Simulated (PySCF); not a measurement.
# Fm(94+): ionisation energy

Fm(94+) [He] 2s2 2p2 (3P) → Fm(95+) [He] 2s2 2p1 (2P), as a difference of total energies. Computed with PySCF 2.14 in an even-tempered Gaussian basis (17 s from 89 bohr⁻², ratio 2.2; 10 p from 120 bohr⁻², ratio 2.2; 5 d from 420 bohr⁻², ratio 2.4; 5 f from 630 bohr⁻², ratio 2.4; 4 g from 950 bohr⁻², ratio 2.4), with the non-relativistic Hamiltonian (point nucleus). Correlated levels: nothing frozen; virtual orbitals above 40 to 60 times the deepest correlated orbital energy dropped. The calculations carry no spin-orbit coupling.

```
                 method  ionisation energy (eV)
                    UHF                 31527.3
                    LDA                 31515.1
                    PBE                 31522.9
                   PBE0                 31524.2
                 r2SCAN                 31530.8
                  TPSSh                 31522.9
                  M06-L                 31529.0
    MP2 (all electrons)                 31523.2
SCS-MP2 (all electrons)                 31522.1
```

Q: How much does correlation contribute at MP2 (all electrons)?

A: 31523.2 − (31527.3) = -4.1 eV, measured against UHF.

Spin-orbit coupling is strong in these open shells (close to jj coupling). The scalar numbers leave it out and a first-order estimate fails, so it can dominate the gap to the real levels.

The gap to the reference is mostly relativistic.

For comparison: 38400 ± 400 eV (theoretical estimate listed by NIST; NIST Atomic Spectra Database, ionization energies).
